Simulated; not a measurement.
Relaxed structures of C$_{2}$H$_{6}$BN, closed shell (PBE0-D4/def2-TZVP; forces vanish, vibrations not checked; lower isomers may exist, and structures with a doubtful reference or unclear bonds are left out; Å). Basis: def2-TZVPP; cores frozen in the correlated methods.

(1) Rank them by CCSD(T) energy, lowest first, and give each one's height above the lowest. Links in brackets join atoms within 1.22 times the sum of their covalent radii (1.1 for two metals). (To be estimated.)
A.
C₂H₆BN ([BH2][CH][N][CH3])
```
10
angstrom
B -1.0715 1.3195 -1.2008
C -0.0028 0.4354 -0.5001
N -0.3508 -0.3200 0.4682
C 0.6525 -1.1258 1.1011
H -0.7648 2.0374 -2.1074
H -2.2001 1.2702 -0.8192
H 1.0537 0.4454 -0.8194
H 0.3485 -2.1753 1.0393
H 0.6781 -0.8793 2.1670
H 1.6572 -1.0075 0.6715
```
B.
C₂H₆BN ([BH2][CH][NH][CH2])
```
10
angstrom
B -0.2111 1.5209 0.5491
C 0.1338 0.2964 -0.1966
N 0.5081 -0.8105 0.5034
C 0.8598 -2.0029 0.1227
H -0.5481 2.5299 0.0030
H -0.1447 1.4835 1.7551
H 0.1306 0.1489 -1.2722
H 1.1206 -2.7361 0.8693
H 0.5018 -0.6428 1.5064
H 0.8833 -2.2338 -0.9323
```
C.
C₂H₆BN ([CH3][N]1[BH][CH2]1)
```
10
angstrom
B 0.4449 0.3001 -1.3823
C -0.8660 0.7550 -0.6633
N 0.2124 -0.0711 -0.1160
C 0.4377 -0.6982 1.1393
H -0.9730 1.7558 -0.2404
H -1.8206 0.2545 -0.8365
H 1.2057 0.2291 -2.2867
H -0.3598 -1.4139 1.3653
H 0.4622 0.0425 1.9456
H 1.3910 -1.2297 1.1227
```
D.
C₂H₆BN ([BH2][CH2][N][CH2])
```
10
angstrom
B -1.0029 1.1843 -1.2404
C 0.1494 0.8132 -0.2672
N -0.1562 -0.1820 0.7238
C 0.5257 -1.2386 0.7364
H -0.7559 1.9321 -2.1419
H -2.1159 0.7804 -1.0858
H 1.0894 0.6200 -0.8153
H 0.2962 -2.0142 1.4659
H 0.3196 1.7788 0.2471
H 1.3562 -1.4292 0.0408
```

The T1 diagnostic stays at or below 0.014. The restricted Hartree–Fock reference is unstable towards an unrestricted one at one or more of these structures.

## Answers

(1) The calculation gives: C (0.000 eV), A (0.564 eV), D (0.619 eV), B (0.783 eV). Heights count from the lowest.

For scale, one of the runs: CCSD(T)/def2-TZVPP, 208 basis functions, launched by `dft run in.yaml --threads 2 --pin off --events-out ev --progress --plain --max-ram 4352MiB`. Hardware: 2 CPU threads of an AMD EPYC 7B13, shared host. Wall time 56 s; peak host memory 3 GiB.
